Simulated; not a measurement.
Born–Oppenheimer molecular dynamics of CH3F2NOSi (9 atoms, charge 0, multiplicity 1). It starts at the highest image of a converged band. Of that band: Beside the main top the profile has a ripple of under 15 meV (maxima at images 2, 5), which may be a very shallow well or noise. Neighbouring images differ by up to 2.4 eV, so the band resolves the path poorly. A vibrational analysis at the climbing image gives one clearly imaginary mode, 1201i cm⁻¹: a first-order saddle point.

Computed with RKS PBE-D4/def2-SVP.

* ensemble: NVE (velocity Verlet)
* time step: 0.5 fs
* steps asked: 200
* starting velocities drawn for: 300 K
* seed: 3065

First frame:

```xyz
9
Properties=species:S:1:pos:R:3
F 1.868 -0.676 0.876
Si 0.374 -0.799 0.281
F 0.162 -2.331 -0.178
N 0.139 0.295 -1.131
C -0.332 1.285 -0.298
O -0.804 -0.188 1.264
H -0.622 -0.080 -1.726
H -1.219 0.737 0.608
H 0.523 1.710 0.288
```

Task: How far do the bonds stretch over the last three quarters of this one trajectory? (Pairs bonded in most of those frames.)

Result: 
| bond | mean (Å) | spread (Å) | shortest | longest |
| --- | --- | --- | --- | --- |
| F1–Si2 | 1.632 | 0.039 | 1.57 | 1.69 |
| Si2–F3 | 1.622 | 0.021 | 1.58 | 1.65 |
| Si2–N4 | 1.776 | 0.064 | 1.70 | 1.93 |
| Si2–C5 | 2.271 | 0.066 | 2.14 | 2.37 |
| Si2–O6 | 1.667 | 0.058 | 1.56 | 1.78 |
| N4–C5 | 1.443 | 0.080 | 1.34 | 1.60 |
| N4–H7 | 1.036 | 0.023 | 1.00 | 1.08 |
| C5–H8 | 1.130 | 0.032 | 1.06 | 1.21 |
| C5–H9 | 1.129 | 0.040 | 1.07 | 1.21 |

Mean temperature of the second half: 1680 K. The conserved energy stayed within 0.32 meV per atom of its start (net change 0.16 meV per atom), so the integration is sound. The system heated up, since it started high on the potential surface and ran downhill. A run of 0.1 ps of so small a system gives no equilibrium averages. The orbitals stay closed-shell, which can raise the energy where a bond breaks towards radicals; this wasn't checked here.

Run time: 5.9 min on 2 threads of Arm Neoverse V1, on a shared host, peak memory 0.14 GiB.
